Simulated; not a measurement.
**Nudged elastic band run: BFH4O2**

Input:

```yaml
crystal:
  periodic: [false, false, false]
  atoms:
    - { symbol: B, position_ang: [-0.165358, -0.686498, -0.128966] }
    - { symbol: O, position_ang: [0.026659, -0.378537, 1.191781] }
    - { symbol: H, position_ang: [-0.811597, -0.24343, 1.65611] }
    - { symbol: O, position_ang: [0.885118, -0.914182, -0.957037] }
    - { symbol: H, position_ang: [1.726285, -0.824969, -0.486547] }
    - { symbol: F, position_ang: [-1.400872, -0.770818, -0.63267] }
    - { symbol: H, position_ang: [0.253471, 2.94406, 1.414102] }
    - { symbol: H, position_ang: [0.296894, 2.203273, 1.363928] }
basis:
  gaussian: { orbitals: "6-31G*" }
hamiltonian:
  xc: b3lyp
  dispersion: d4
neb:
  order_check: false
  images: 2
  f_tol: 0.05
  max_iterations: 60
  climbing: true
  final_atoms:
    - { symbol: B, position_ang: [0.12580904, 0.37172465, -0.47016558] }
    - { symbol: O, position_ang: [0.04627219, 0.16821755, 2.10084199] }
    - { symbol: H, position_ang: [-0.86211012, -0.09825264, 1.8923361] }
    - { symbol: O, position_ang: [1.27876251, -0.2384883, -0.81744213] }
    - { symbol: H, position_ang: [1.18553502, -1.2038863, -0.83855496] }
    - { symbol: F, position_ang: [-1.01887139, -0.33689832, -0.37054297] }
    - { symbol: H, position_ang: [0.08559477, 1.55917209, -0.40374425] }
    - { symbol: H, position_ang: [-0.03039203, 1.10731028, 2.3279728] }
  initial_path:
    images:
      - { positions_ang: [[-0.165358, -0.686498, -0.128966], [0.026659, -0.378537, 1.191781], [-0.811597, -0.24343, 1.65611], [0.885118, -0.914182, -0.957037], [1.726285, -0.824969, -0.486547], [-1.400872, -0.770818, -0.63267], [0.253471, 2.94406, 1.414102], [0.296894, 2.203273, 1.363928]] }
      - { positions_ang: [[-0.06034831, -0.25565194, -0.02971179], [0.02940767, -0.04251626, 1.57837357], [-0.84953365, -0.16732359, 1.98822811], [1.09333248, -0.37010659, -0.79201714], [1.57704131, -0.98045911, -0.68286789], [-1.24369422, -0.33052113, -0.61824884], [0.1220856, 1.92173013, 0.70687354], [0.14230913, 1.55374749, 1.27007144]] }
      - { positions_ang: [[0.03670737, 0.09708895, -0.14344498], [0.0359454, 0.13973526, 1.8813939], [-0.86637135, -0.11893114, 2.06697014], [1.22454732, -0.14487536, -0.74548551], [1.39679131, -1.10676487, -0.80020388], [-1.11636069, -0.18588124, -0.53087316], [0.06612686, 1.46010082, 0.10092479], [0.03321378, 1.18842658, 1.59141971]] }
      - { positions_ang: [[0.12580904, 0.37172465, -0.47016558], [0.04627219, 0.16821755, 2.10084199], [-0.86211012, -0.09825264, 1.8923361], [1.27876251, -0.2384883, -0.81744213], [1.18553502, -1.2038863, -0.83855496], [-1.01887139, -0.33689832, -0.37054297], [0.08559477, 1.55917209, -0.40374425], [-0.03039203, 1.10731028, 2.3279728]] }
```

Launched with:

```bash
$ dft run input.yaml --threads 1 --pin off --max-ram 2048MiB --backend cpu --events-out ev --progress --plain --runs-dir out
```

Output, in part (warnings, iteration lines, the closing report on the highest movable image, with atoms numbered from 0):

```
NEB end point (image 0): max|allowed force component| = 2.293e-2 eV/Å (the criterion of neb.relax_end_points is 1.000e-2)
NEB end point (image 3): max|allowed force component| = 2.669e-2 eV/Å (the criterion of neb.relax_end_points is 1.000e-2)
NEB iter   1: max|band force component| = 1.328e1 eV/Å  barrier→ = 3.4662 eV  barrier← = 2.3592 eV  Δτ_max = 0.1949 Å  (93 SCF iters)
NEB iter   2: max|band force component| = 3.139e0 eV/Å  barrier→ = 2.0678 eV  barrier← = 0.9609 eV  Δτ_max = 0.2000 Å  (63 SCF iters)
NEB iter   3: max|band force component| = 1.332e0 eV/Å  barrier→ = 2.0706 eV  barrier← = 0.9637 eV  Δτ_max = 0.1859 Å  (61 SCF iters)
NEB iter   4: max|band force component| = 8.708e-1 eV/Å  barrier→ = 2.0825 eV  barrier← = 0.9756 eV  Δτ_max = 0.1975 Å  (54 SCF iters)
NEB iter   5: max|band force component| = 1.984e0 eV/Å  barrier→ = 1.8793 eV  barrier← = 0.7724 eV  Δτ_max = 0.0997 Å  (58 SCF iters)
NEB iter   6: max|band force component| = 8.137e-1 eV/Å  barrier→ = 1.8221 eV  barrier← = 0.7151 eV  Δτ_max = 0.1995 Å  (55 SCF iters)
NEB iter   7: max|band force component| = 5.280e-1 eV/Å  barrier→ = 1.6860 eV  barrier← = 0.5791 eV  CI = image 2  Δτ_max = 0.1435 Å  (52 SCF iters)
NEB iter   8: max|band force component| = 1.108e0 eV/Å  barrier→ = 1.7216 eV  barrier← = 0.6147 eV  CI = image 2  Δτ_max = 0.0718 Å  (53 SCF iters)
NEB iter   9: max|band force component| = 1.303e0 eV/Å  barrier→ = 1.7219 eV  barrier← = 0.6150 eV  CI = image 2  Δτ_max = 0.1445 Å  (53 SCF iters)
NEB iter  10: max|band force component| = 9.830e-1 eV/Å  barrier→ = 1.6401 eV  barrier← = 0.5332 eV  CI = image 2  Δτ_max = 0.1900 Å  (54 SCF iters)
NEB iter  11: max|band force component| = 4.100e-1 eV/Å  barrier→ = 1.5476 eV  barrier← = 0.4406 eV  CI = image 2  Δτ_max = 0.1516 Å  (52 SCF iters)
NEB iter  12: max|band force component| = 4.606e-1 eV/Å  barrier→ = 1.5029 eV  barrier← = 0.3960 eV  CI = image 2  Δτ_max = 0.0769 Å  (50 SCF iters)
NEB iter  13: max|band force component| = 3.745e-1 eV/Å  barrier→ = 1.4743 eV  barrier← = 0.3674 eV  CI = image 2  Δτ_max = 0.0770 Å  (50 SCF iters)
NEB iter  14: max|band force component| = 2.494e-1 eV/Å  barrier→ = 1.4511 eV  barrier← = 0.3442 eV  CI = image 2  Δτ_max = 0.0655 Å  (53 SCF iters)
NEB iter  15: max|band force component| = 3.386e-1 eV/Å  barrier→ = 1.4478 eV  barrier← = 0.3408 eV  CI = image 2  Δτ_max = 0.0326 Å  (52 SCF iters)
NEB iter  16: max|band force component| = 2.093e-1 eV/Å  barrier→ = 1.4415 eV  barrier← = 0.3345 eV  CI = image 2  Δτ_max = 0.0297 Å  (47 SCF iters)
NEB iter  17: max|band force component| = 1.256e-1 eV/Å  barrier→ = 1.4375 eV  barrier← = 0.3306 eV  CI = image 2  Δτ_max = 0.0314 Å  (48 SCF iters)
NEB iter  18: max|band force component| = 7.374e-2 eV/Å  barrier→ = 1.4364 eV  barrier← = 0.3295 eV  CI = image 2  Δτ_max = 0.0157 Å  (48 SCF iters)
NEB iter  19: max|band force component| = 8.635e-2 eV/Å  barrier→ = 1.4371 eV  barrier← = 0.3302 eV  CI = image 2  Δτ_max = 0.0078 Å  (48 SCF iters)
NEB iter  20: max|band force component| = 7.169e-2 eV/Å  barrier→ = 1.4370 eV  barrier← = 0.3300 eV  CI = image 2  Δτ_max = 0.0030 Å  (48 SCF iters)
NEB iter  21: max|band force component| = 4.366e-2 eV/Å  barrier→ = 1.4368 eV  barrier← = 0.3299 eV  CI = image 2  Δτ_max = 0.0000 Å  (87 SCF iters)
Total energy: -7554.72463076 eV, -277.6310094041 hartree
Atom 0 at    -0.071099     0.428884    -0.458020 Å, force    -0.000311     0.006148     0.007101 eV/Å
Atom 1 at     0.242309    -0.013377     1.771179 Å, force     0.003931    -0.023300    -0.012696 eV/Å
Atom 2 at    -0.665986    -0.343762     1.861214 Å, force    -0.020394    -0.021972    -0.006022 eV/Å
Atom 3 at     0.937943    -0.369263    -0.927254 Å, force     0.010776    -0.001766    -0.031960 eV/Å
Atom 4 at     1.439946    -0.813371    -0.233480 Å, force    -0.014128     0.003821     0.019034 eV/Å
Atom 5 at    -1.331885    -0.052107    -0.408398 Å, force     0.002851    -0.006822     0.007341 eV/Å
Atom 6 at     0.040178     1.619404    -0.349210 Å, force     0.002745    -0.001175     0.000383 eV/Å
Atom 7 at     0.219193     0.872491     2.164670 Å, force     0.014530     0.045066     0.016817 eV/Å
Dipole moment:    -0.020388     0.088853     0.712705 e Å
```

It converged. The order of the point at the top wasn't checked. A band with more images between the same ends climbed to 2.45 eV, so this one has probably stepped over the top. So few images can step over the top or miss a turn of the path. The orbitals stay closed-shell, which can raise the energy where a bond breaks towards radicals; this wasn't checked here.

Final band (atoms are numbered from 1 in the order of the input):

```csv
image,path coordinate (Å),energy (kcal/mol),B1–O2 (Å),H7–H8 (Å),B1–H7 (Å)
0,0.00,0.0,1.37,0.74,3.97
1,1.88,7.0,1.38,0.76,2.25
2,3.76,33.1,2.29,2.63,1.20
3,4.88,25.5,2.58,2.77,1.19
```

Time of the run: 100 s on 1 thread of Intel(R) Xeon(R) Platinum 8259CL CPU @ 2.50GHz (Skylake/Cascade Lake), with other jobs on the host, peak memory 0.14 GiB.
